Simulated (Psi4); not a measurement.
Someone meant to run PBE0/3-21G in Psi4 on F$_{3}$Ga, charge +1, doublet, geometry from GFN2-xTB (such geometries of metal compounds can be far from the true shape) (a state made from the parent by changing its charge; the spin is typed, not shown lowest).

Psi4 was given this input:
```
memory 2 GB

molecule mol {
1 2
Ga
F  1 1.808130
F  1 1.812711 2 118.557099
F  1 1.808130 2 122.885802 3 180.000000
}

set {
  basis 3-21g
}

energy('pbe0')
print_variables()
```

What the program printed (banner, timings and long lists left out):

```
  Energy threshold   = 1.00e-06
  Density threshold  = 1.00e-06
  Integral threshold = 1.00e-12

  ==> Primary Basis <==

  Basis Set: 3-21G
    Blend: 3-21G
    Number of shells: 25
    Number of basis functions: 50
    Number of Cartesian functions: 50
    Spherical Harmonics?: false
    Max angular momentum: 2

Traceback (most recent call last):
  File "psi4", line 375, in <module>
  File "<string>", line 24, in <module>
  File "site-packages/psi4/driver/driver.py", line 533, in energy
  File "site-packages/psi4/driver/procrouting/proc.py", line 2760, in run_scf
  File "site-packages/psi4/driver/procrouting/proc.py", line 1939, in scf_helper
  File "site-packages/psi4/driver/procrouting/proc.py", line 1438, in scf_wavefunction_factory

RuntimeError:
Fatal Error: RHF: RHF reference is only for singlets.
The most recent 5 function calls were:

psi::PsiException::PsiException(std::__cxx11::basic_string<char, std::char_traits<char>, std::allocator<char> >, char const*, int)

Printing out the relevant lines from the Psithon --> Python processed input file:
    F  1 1.812711 2 118.557099
    F  1 1.808130 2 122.885802 3 180.000000
    ""","mol")
    core.IO.set_default_namespace("mol")
    core.set_global_option("BASIS", "3-21g")
--> energy('pbe0')
    print_variables()

!----------------------------------------------------------------------------------!
!                                                                                  !
! Fatal Error: RHF: RHF reference is only for singlets.                            !
! The most recent 5 function calls were:                                           !
! psi::PsiException::PsiException(std::__cxx11::basic_string<char,                 !
!     std::char_traits<char>, std::allocator<char> >, char const*, int)            !
!                                                                                  !
!----------------------------------------------------------------------------------!
```

Why isn't this the intended calculation, and what should change?

The reference was left at its restricted default for an open shell. The program stops before any SCF cycle: `Fatal Error: RHF: RHF reference is only for singlets.`. Mend: set reference uhf or uks.
```diff
   basis 3-21g
+  reference uks
 }
```
The mended run converges to -2212.44355 Eh.
